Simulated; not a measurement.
mer-MoCl3(NCMe)3 (C6H9Cl3MoN3), relaxed as a quartet with UKS PBE-D4/def2-SVP, starting from the GFN2-xTB geometry. Force threshold 0.03 eV/Å.

In the def2 sets Mo takes a core potential; there is no spin–orbit coupling.

Start:

Cartesian coordinates in Å:
```
C 1.077 2.105 0.187
C 1.713 3.384 0.305
C -0.739 -1.054 2.991
C -0.980 -1.377 4.364
C -0.199 -0.790 -3.158
C -0.203 -0.995 -4.574
Cl -2.455 0.567 -0.198
Cl 1.846 -1.726 0.090
Cl -1.433 -2.719 -0.247
Mo -0.341 -0.648 -0.061
N 0.554 1.069 0.093
N -0.539 -0.788 1.882
N -0.193 -0.623 -2.012
H 0.964 4.178 0.319
H 2.384 3.540 -0.541
H 2.295 3.424 1.226
H -1.522 -2.322 4.421
H -1.577 -0.594 4.833
H -0.032 -1.478 4.894
H -0.744 -1.914 -4.803
H 0.820 -1.083 -4.941
H -0.696 -0.158 -5.070
```

```tsv
step	energy (eV)	largest force component (eV/Å)	SCF passes
1	-50219.2528	1.288	25
2	-50219.7356	1.087	27
3	-50219.7812	0.413	25
4	-50219.7868	0.121	26
5	-50219.7885	0.061	26
6	-50219.7892	0.005	25
```

Force components are those of the run's own axes.

End:

```xyz
22

C     1.093    2.141    0.190
C     1.744    3.431    0.306
C    -0.763   -1.082    3.143
C    -0.989   -1.359    4.546
C    -0.199   -0.804   -3.311
C    -0.178   -0.959   -4.752
Cl   -2.450    0.489   -0.195
Cl    1.799   -1.741    0.081
Cl   -1.479   -2.847   -0.255
Mo   -0.390   -0.751   -0.068
N     0.564    1.097    0.097
N    -0.596   -0.893    2.000
N    -0.233   -0.714   -2.145
H     0.995    4.250    0.321
H     2.429    3.596   -0.550
H     2.341    3.481    1.240
H    -1.538   -2.317    4.651
H    -1.593   -0.554    5.012
H    -0.025   -1.444    5.088
H    -0.712   -1.890   -5.031
H     0.865   -1.026   -5.123
H    -0.681   -0.103   -5.245
```

By distances, no bond broke or formed. The bond that changes most is Mo10–N11, from 1.94 to 2.09 Å (atoms count from 1).

No frequencies were taken in this run, so the end may be a saddle point.

Run time 21 s (2 threads of AMD EPYC 7R13 on a shared host and a share (18 GiB) of an NVIDIA H100 80GB HBM3), peak host memory 0.92 GiB.
